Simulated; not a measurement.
Breaking the Al1–H2 bond in AlClH2 (SMILES [AlH2][Cl]) (multiplicity 1 held, fragments rigid). Energies count from the point at 1.569 Å.
Geometry at that point (charge 0, multiplicity 1):
```csv
atom,x (Å),y (Å),z (Å)
Al,-0.0049,-0.3511,-1.0144
H,-1.3925,-0.4549,-1.7398
H,1.3762,-0.7220,-1.6606
Cl,0.0047,0.3377,0.9757
```

Restricted levels (R-, RO-) in cc, def2 and unpolarised 6-31G sets keep to the state of the molecule at rest. Active spaces are followed from a long bond inwards. Levels need not reach the same state.

Correlated levels freeze the cores.

Run with an electronic-structure code.

R-PBE/cc-pV(T+d)Z gives 107.83 kcal/mol for the energy at R = 5.022 Å.

How do the other levels lie against it? Give each less PBE: R-r2SCAN/cc-pV(T+d)Z, R-B3LYP/cc-pV(T+d)Z, R-wB97X-V/cc-pV(T+d)Z, R-MP2/cc-pV(T+d)Z, R-CCSD(T)/cc-pV(T+d)Z, SC-NEVPT2 on CASSCF(2,2)/cc-pV(T+d)Z, FIC-MRCISD+Q on CASSCF(2,2)/cc-pV(T+d)Z.

R-r2SCAN/cc-pV(T+d)Z 9.35; R-B3LYP/cc-pV(T+d)Z 11.53; R-wB97X-V/cc-pV(T+d)Z 39.33; R-MP2/cc-pV(T+d)Z 11.02; R-CCSD(T)/cc-pV(T+d)Z -29.28; SC-NEVPT2 on CASSCF(2,2)/cc-pV(T+d)Z -24.91; FIC-MRCISD+Q on CASSCF(2,2)/cc-pV(T+d)Z -20.69 kcal/mol. 4 of 7 lie above PBE; the widest gap is to R-wB97X-V/cc-pV(T+d)Z. At so long a bond restricted coupled cluster breaks down and its curve can turn over: the R-CCSD(T) value, here below both multireference levels, is a failure of the method and not the bond's true energy.

Doubts at one or more of the structures used: a restricted determinant that unrestricted orbitals would lower (R-PBE/cc-pV(T+d)Z, R-r2SCAN/cc-pV(T+d)Z, R-B3LYP/cc-pV(T+d)Z, R-wB97X-V/cc-pV(T+d)Z, R-MP2/cc-pV(T+d)Z, R-CCSD(T)/cc-pV(T+d)Z); other coupled-cluster roots lie near (R-CCSD(T)/cc-pV(T+d)Z); T1 above 0.05 (R-CCSD(T)/cc-pV(T+d)Z).
